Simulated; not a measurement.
Consider the ligand exchange at the Si–S bond: `CO[SiH2]S[SiH2]Cl` + `CN[SiH2]Cl` → `CN([SiH2]Cl)[SiH2]Cl` + `CO[SiH2]S`.

Isolated molecules relaxed with PBE0-D4/def2-TZVP; ΔE leaves out vibrations. CCSD(T)/CBS adds triple-zeta CCSD(T) − MP2 to the extrapolated MP2 energy (def2 sets, frozen cores). This one scheme is used for every species. One conformer a species, not always the lowest.

```json
{"species": "`CO[SiH2]S[SiH2]Cl`", "HF/def2-QZVPP energy (Eh)": "-1551.99438"}
{"species": "`CN[SiH2]Cl`", "HF/def2-QZVPP energy (Eh)": "-844.41046"}
{"species": "`CN([SiH2]Cl)[SiH2]Cl`", "HF/def2-QZVPP energy (Eh)": "-1593.55483"}
{"species": "`CO[SiH2]S`", "HF/def2-QZVPP energy (Eh)": "-802.85186"}
```

Work out ΔE.

ΔE = (-1593.55483) + (-802.85186) − (-1551.99438) − (-844.41046) = -0.00185 Eh = -4.9 kJ/mol. CCSD(T)/CBS gives +3.8 kJ/mol.

Largest T1 diagnostic among the species: 0.011.

The D4 term adds +3.8 kJ/mol with B3LYP and +2.2 kJ/mol with PBE0; it sums over pairs of atoms, weighted by their polarisabilities, and B3LYP, whose exchange is more repulsive, gets the larger term. In def2-TZVPP, CCSD(T) changes the Hartree–Fock value by +3.3 kJ/mol (the triples alone add +1.6 kJ/mol) and MP2 changes it by +6.3 kJ/mol.

B3LYP here is the variant with VWN-RPA as its local correlation; programs differ in this.

Wall-clock times of runs on species here (10 to 13 atoms): PBE0-D4/def2-TZVPP single point (4 runs), 3 to 3.6 s each on 2 threads, plus one NVIDIA H100 GPU for 2 of the runs; PBE0-D4/def2-TZVP vibrational analysis (2 runs), 42 s to 2.5 min each on 2 threads, plus one NVIDIA H100 GPU for one of the runs. The processor was AMD EPYC 7R13 (where recorded). Some hosts and some GPUs were shared, and the program was a development build.
